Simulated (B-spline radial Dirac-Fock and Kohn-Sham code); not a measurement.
## Widths and yields of inner-shell holes in Am⁶⁺

System: the Am⁶⁺ ion, [Rn] 5f3.

Model: a relativistic independent-particle model: LDA orbitals of the hole state, radiative multipoles to third order, Auger rates from the Coulomb interaction with a continuum orbital, Dirac-Fock energies. Program: a B-spline atomic structure program.

Partial widths are in eV. Coster-Kronig decay leaves a hole in the same principal shell; its rates are the weakest part of the model, often 1.5 to 2.5 times too large and more for N holes. Holes without an open Auger channel, or with an unreliable SCF state, are not listed.

```csv
hole,radiative,Auger,Coster-Kronig,total,fluorescence yield,lifetime (fs)
K,103,2.18,0,106,0.979,0.00624
L1,2.91,2.29,11.5,16.7,0.174,0.0393
L2,4.98,3.14,2.55,10.7,0.467,0.0617
L3,4.16,4.77,0,8.93,0.466,0.0737
M1,0.142,1.73,17.7,19.6,0.00729,0.0337
M2,0.153,1.83,13.3,15.2,0.0100,0.0432
M3,0.171,2.62,8.49,11.3,0.0152,0.0584
M4,0.221,3.56,0.0703,3.85,0.0575,0.171
M5,0.204,3.82,0,4.02,?,?
N1,0.00889,0.488,10.1,10.6,0.000836,0.0619
N2,0.0107,0.531,8.68,9.22,0.00116,0.0714
N3,0.00761,0.608,6.74,7.35,0.00103,0.0895
N4,0.00493,0.716,5.09,5.81,0.000849,0.113
N5,0.00375,0.810,4.63,5.44,0.000689,0.121
N6,0.000173,0.230,0,0.230,0.000751,2.86
N7,0.000156,0.190,0,0.190,0.000820,3.46
```

Question: What are the fluorescence yield and the lifetime of the M5 hole?

Answer: The yield is the radiative width over the total, 0.0507, and the lifetime is ħ/Γ = 0.164 fs.

Values without a named source are computed, but for edge energies of neutral atoms, which are taken from tables.
